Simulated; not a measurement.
Task: Isoelectronic series with 4 electrons, each ion in its NIST ground configuration. Method: scalar-relativistic Kohn-Sham, PBE, spin-polarised, spherical densities, point nucleus; computed with a radial shooting solver on a logarithmic mesh with Libxc functionals. Total energies (hartree) and mean radii <r> (bohr):

ion     configuration  E (hartree)       2s       1s
Be           [He] 2s2    -14.63287    2.603   0.4208
Mg8+         [He] 2s2   -162.29736   0.5718   0.1297
Ca16+        [He] 2s2   -471.93461   0.3224  0.07627
Ni24+        [He] 2s2   -947.00058   0.2234  0.05374
Kr32+        [He] 2s2  -1592.99097   0.1700  0.04125
Ru40+        [He] 2s2  -2417.74898   0.1364  0.03327
Te48+        [He] 2s2  -3431.96446   0.1131  0.02768
Nd56+        [He] 2s2   -4649.9307  0.09589  0.02353
Os72+        [He] 2s2   -7779.8822  0.07183  0.01766
Po80+        [He] 2s2   -9752.5877  0.06292  0.01547
U88+         [He] 2s2  -12058.4485  0.05531  0.01359
Fm96+        [He] 2s2  -14770.9238  0.04864  0.01192
Hs104+       [He] 2s2  -18006.3395  0.04262  0.01040

Estimate the row of Er64+ ([He] 2s2).

Result: E (hartree) -6090.6989; 2s 0.08256; 1s 0.02029.

Run times: 14 timed runs behind this needed 0.06 to 0.08 s of wall time each (median 0.07 s), on one thread (processor not recorded).
